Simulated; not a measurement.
Reaction (ligand exchange at the Si–O bond): `[SiH3][O][Al]([Cl])[O][SiH3]` + `C[NH][GaH2]` → `C[N]([SiH3])[GaH2]` + `[OH][Al]([Cl])[O][SiH3]`

Program: an electronic-structure code. Geometries: PBE0-D4/def2-TZVP. ΔE: electronic, gas phase. CBS: MP2 limit from def2 TZ/QZ plus the TZ coupled-cluster correction, frozen cores. DFT in def2-TZVPP. For Ga outer-core shells are correlated without core-valence functions, which leaves a few kJ/mol of doubt a bond. Scalar relativity is left out up to krypton. One conformer a species, not always the lowest.

| level | ΔE (kJ/mol) |
| --- | --- |
| B2PLYP | 62.6 |
| revPBE | 56.6 |
| RPA@PBE/def2-TZVPP | 55.9 |
| CCSD(T)/def2-TZVPP | 55.8 |

What does CCSD(T)/CBS give? (An estimate is asked.)

Computed: +56.2 kJ/mol. The listed levels differ from it by 6.4, 0.4, -0.3, -0.4 kJ/mol.

Largest T1 diagnostic among the species: 0.015.

In def2-TZVPP, CCSD(T) changes the Hartree–Fock value by −25.2 kJ/mol (the triples alone add −4.1 kJ/mol) and MP2 changes it by −28.0 kJ/mol. From PBE to PBE0 (25 % exact exchange), in def2-TZVPP and without D4, ΔE moves by +3.9 kJ/mol.

CCSD(T)/CBS has its own doubt, a few kJ/mol and more with outer-core shells, so smaller differences from it don't rank the levels.

Wall times of runs on species here (9 to 12 atoms): PBE0-D4/def2-TZVPP single point (4 runs), 1.9 to 6.5 s each; CCSD(T)/def2-TZVPP single point (4 runs), 46 s to 17 min each. They ran on 4 threads of Arm Neoverse V1 or Arm Neoverse V2. The hosts were shared, and the program was a development build.
